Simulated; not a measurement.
Results of a calculation; reference values are marked as such.
Db5+, 100 electrons, occupied as [Rn] 5f14. Level of theory: Dirac Kohn-Sham, PBEsol, spin-unpolarised, spherical densities, finite nucleus; Fermi nuclear charge, rms radius 5.96 fm (estimated from 0.836 A^(1/3) + 0.57 fm) (a radial shooting solver on a logarithmic mesh with Libxc functionals).

Normalised radial functions P(r) = r R(r) (large component), r in bohr:

r	6p3/2	5f5/2	5f7/2
0.001755	0.0059	0.0000	0.0000
0.002725	0.0127	0.0000	0.0000
0.004197	0.0260	0.0000	0.0000
0.006517	0.0515	0.0001	0.0001
0.01004	0.0937	0.0004	0.0003
0.01559	0.1518	0.0019	0.0015
0.02401	0.1953	0.0080	0.0066
0.03728	0.1502	0.0312	0.0270
0.05742	-0.0494	0.1034	0.0934
0.08916	-0.2608	0.2823	0.2632
0.1373	-0.0723	0.5459	0.5235
0.2132	0.3538	0.6077	0.6047
0.3285	0.0076	0.0414	0.0755
0.51	-0.5322	-0.8797	-0.8356
0.7856	0.2169	-1.1507	-1.1416
1.22	0.9930	-0.7100	-0.7318
1.879	0.6620	-0.2431	-0.2632
2.917	0.1392	-0.0368	-0.0427
4.494	0.0070	-0.0017	-0.0021

6p3/2: eigenvalue -83.583 eV, 4 radial nodes at r = 0.0528, 0.147, 0.330, 0.722 bohr, <r> = 1.43 bohr, 90 % of the charge inside 2.04 bohr. 5f5/2: eigenvalue -78.080 eV, 1 radial node at r = 0.335 bohr, <r> = 0.878 bohr, 90 % of the charge inside 1.36 bohr. 5f7/2: eigenvalue -74.700 eV, 1 radial node at r = 0.341 bohr, <r> = 0.901 bohr, 90 % of the charge inside 1.40 bohr.

Cost: the calculation behind this needed 0.18 s of wall time on one thread (processor not recorded).
